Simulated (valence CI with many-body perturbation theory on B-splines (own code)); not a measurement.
**E1 line list for Mt27+**

Calculated by relativistic CI+MBPT: four valence electrons over a frozen Dirac-Fock core [Xe] 4f14 5d10, a basis of 8 s, 8 p, 9 d, 9 f, 6 g, 3 h, 2 i functions for each j, with the one-electron correlation potential Σ1 (screened to all orders), the two-electron term Σ2, the three-electron term Σ3, Breit, model QED; selected single and double excitations, second order for the rest, scaled by the run's own slope (own B-spline code, finite nucleus).

No measured spectrum was set against this ion. As an estimate, large intervals hold to a few tenths of a per cent, small ones and those within an open d or f shell to about a per cent. Core correlation moves these levels by up to 19000 cm⁻¹, and in measured spectra 5 to 20 % of such shifts remained as error; rates that hang on mixing are uncertain with them. The start configuration was taken from a lighter ion of the sequence.

Lines 151 to 197 of 197 in falling wavelength, among levels below 124780 cm⁻¹, chosen from the strongest by gf and those to the six lowest levels. Wavelengths and rates use the calculated energies. Electric multipoles are in the length gauge, E1 and E2 with the static RPA response of the core. Weak lines are less certain than strong ones. Lines between different terms over intervals too small for the method are left out, as are lines whose strength nearly cancels. Where a level lies close to another of its J and parity, the split of strength between their lines is uncertain. The highest levels of a list are the least certain.

Levels are named by their leading jj configuration (3d3/2^4 stands for four electrons in 3d with j = 3/2), which in mixed levels can hold well under half, so a name can repeat and another be missing. Letters in brackets count levels of one name in rising energy.

| λ vac (nm) | Upper | Lower | A (s⁻¹) | log gf | Branch % |
| --- | --- | --- | --- | --- | --- |
| 147.7 | (5f5/2^3 5f7/2) J=5 [c] | (5f5/2^2 5f7/2 6s) J=6 [a] | 3.10e+03 | -4.95 | 15.2 |
| 147.7 | (5f5/2^2 5f7/2 6s) J=2 [c] | (5f5/2^4) J=2 | 7.93e+01 | -6.89 | 1.4 |
| 145.2 | (5f5/2^2 5f7/2 6s) J=5 [d] | (5f5/2^2 6s^2) J=4 | 4.54e+03 | -4.80 | 35.3 |
| 143.5 | (5f5/2^2 5f7/2 6s) J=1 [b] | (5f5/2^4) J=2 | 2.02e+04 | -4.73 | 84.6 |
| 143.0 | (5f5/2^2 6s^2) J=0 | (5f5/2^3 6s) J=1 | 2.70e+04 | -5.08 | 99.2 |
| 138.5 | (5f5/2^3 5f7/2) J=1 [b] | (5f5/2^3 6s) J=2 [a] | 3.22e+02 | -6.56 | 2.4 |
| 137.7 | (5f5/2^3 5f7/2) J=3 [a] | (5f5/2^3 6s) J=4 | 8.43e-01 | -8.78 | 0.0 |
| 135.0 | (5f5/2^2 5f7/2 6s) J=4 [b] | (5f5/2^4) J=4 | 3.55e+04 | -4.06 | 92.3 |
| 134.5 | (5f5/2^2 5f7/2 6s) J=4 [d] | (5f5/2^2 6s^2) J=4 | 1.24e+04 | -4.52 | 33.3 |
| 134.3 | (5f5/2^2 5f7/2^2) J=2 | (5f5/2^3 6s) J=3 | 4.57e+03 | -5.21 | 16.8 |
| 133.8 | (5f5/2^2 5f7/2 6s) J=3 [d] | (5f5/2^4) J=2 | 6.39e+03 | -4.92 | 27.5 |
| 133.6 | (5f5/2^3 5f7/2) J=5 [b] | (5f5/2^3 6s) J=5 | 4.02e+03 | -4.93 | 39.2 |
| 132.4 | (5f5/2^3 5f7/2) J=3 [b] | (5f5/2^3 6s) J=4 | 1.44e+02 | -6.58 | 3.0 |
| 130.0 | (5f5/2^2 5f7/2 6s) J=3 [b] | (5f5/2^4) J=4 | 2.52e+04 | -4.35 | 75.4 |
| 129.7 | (5f5/2^3 5f7/2) J=1 [b] | (5f5/2^3 6s) J=1 | 6.11e+03 | -5.33 | 46.5 |
| 128.5 | (5f5/2^2 5f7/2 6s) J=4 [c] | (5f5/2^4) J=4 | 1.22e+04 | -4.57 | 81.2 |
| 125.7 | (5f5/2^2 5f7/2 6s) J=1 [c] | (5f5/2^4) J=2 | 1.79e+05 | -3.90 | 82.6 |
| 124.7 | (5f5/2^2 5f7/2 6s) J=2 [d] | (5f5/2^4) J=2 | 5.71e+04 | -4.18 | 78.8 |
| 122.2 | (5f5/2 5f7/2 6s^2) J=5 | (5f5/2^3 6s) J=5 | 1.16e+04 | -4.55 | 66.2 |
| 120.7 | (5f5/2 5f7/2 6s^2) J=2 | (5f5/2^3 6s) J=2 [a] | 5.09e+04 | -4.25 | 76.1 |
| 120.2 | (5f5/2^2 5f7/2 6s) J=3 [c] | (5f5/2^4) J=4 | 2.39e+04 | -4.44 | 77.2 |
| 118.1 | (5f5/2 5f7/2 6s^2) J=4 | (5f5/2^3 6s) J=5 | 2.55e+04 | -4.32 | 63.5 |
| 115.6 | (5f5/2^3 5f7/2) J=5 [b] | (5f5/2^3 6s) J=4 | 4.07e+03 | -5.05 | 39.7 |
| 114.0 | (5f5/2 5f7/2 6s^2) J=2 | (5f5/2^3 6s) J=1 | 2.98e+02 | -6.54 | 0.4 |
| 113.7 | (5f5/2^3 5f7/2) J=4 [b] | (5f5/2^3 6s) J=5 | 2.27e+04 | -4.40 | 74.8 |
| 110.9 | (5f5/2^2 5f7/2 6s) J=5 [c] | (5f5/2^4) J=4 | 1.26e+04 | -4.59 | 59.4 |
| 110.1 | (5f5/2^3 5f7/2) J=3 [c] | (5f5/2^3 6s) J=2 [a] | 6.55e+03 | -5.08 | 15.2 |
| 109.4 | (5f5/2^2 5f7/2^2) J=2 | (5f5/2^3 6s) J=2 [a] | 1.27e+03 | -5.94 | 4.7 |
| 107.0 | (5f5/2 5f7/2 6s^2) J=5 | (5f5/2^3 6s) J=4 | 3.00e+03 | -5.25 | 17.2 |
| 106.7 | (5f5/2^2 5f7/2 6s) J=3 [d] | (5f5/2^4) J=4 | 1.58e+03 | -5.72 | 6.8 |
| 105.9 | (5f5/2^2 5f7/2^2) J=6 | (5f5/2^3 6s) J=5 | 4.61e+02 | -6.00 | 6.0 |
| 103.9 | (5f5/2^2 5f7/2^2) J=2 | (5f5/2^3 6s) J=1 | 1.01e+04 | -5.09 | 37.0 |
| 103.8 | (5f5/2 5f7/2 6s^2) J=4 | (5f5/2^3 6s) J=4 | 9.50e+03 | -4.86 | 23.7 |
| 100.9 | (5f5/2^3 5f7/2) J=6 [b] | (5f5/2^3 6s) J=5 | 1.01e+04 | -4.70 | 34.5 |
| 100.8 | (5f5/2^2 5f7/2 6s) J=5 [d] | (5f5/2^4) J=4 | 5.95e+03 | -5.00 | 46.2 |
| 100.4 | (5f5/2^3 5f7/2) J=4 [b] | (5f5/2^3 6s) J=4 | 5.33e+03 | -5.14 | 17.6 |
| 99.98 | (5f5/2 5f7/2 6s^2) J=3 | (5f5/2^3 6s) J=4 | 1.42e+03 | -5.83 | 11.1 |
| 97.13 | (5f5/2^3 5f7/2) J=4 [c] | (5f5/2^3 6s) J=5 | 1.05e+04 | -4.88 | 32.6 |
| 95.56 | (5f5/2^2 5f7/2 6s) J=4 [d] | (5f5/2^4) J=4 | 2.13e+04 | -4.58 | 57.0 |
| 91.29 | (5f5/2^3 5f7/2) J=5 [c] | (5f5/2^3 6s) J=5 | 3.74e+03 | -5.29 | 18.4 |
| 90.95 | (5f5/2^2 5f7/2^2) J=4 | (5f5/2^3 6s) J=5 | 1.21e+03 | -5.87 | 4.4 |
| 88.54 | (5f5/2^2 5f7/2^2) J=5 | (5f5/2^3 6s) J=5 | 3.12e+03 | -5.39 | 16.7 |
| 87.28 | (5f5/2^3 5f7/2) J=4 [c] | (5f5/2^3 6s) J=4 | 6.68e+02 | -6.16 | 2.1 |
| 82.54 | (5f5/2^3 5f7/2) J=5 [c] | (5f5/2^3 6s) J=4 | 1.53e+03 | -5.76 | 7.5 |
| 82.25 | (5f5/2^2 5f7/2^2) J=4 | (5f5/2^3 6s) J=4 | 1.62e+04 | -4.83 | 58.9 |
| 81.19 | (5f5/2^3 5f7/2) J=3 [c] | (5f5/2^3 6s) J=4 | 1.10e+03 | -6.12 | 2.6 |
| 80.28 | (5f5/2^2 5f7/2^2) J=5 | (5f5/2^3 6s) J=4 | 5.62e+03 | -5.22 | 30.0 |

Time and hardware: the calculation behind this took 7 min on one thread of Intel Xeon at 2.3 GHz. The host was shared with other jobs.
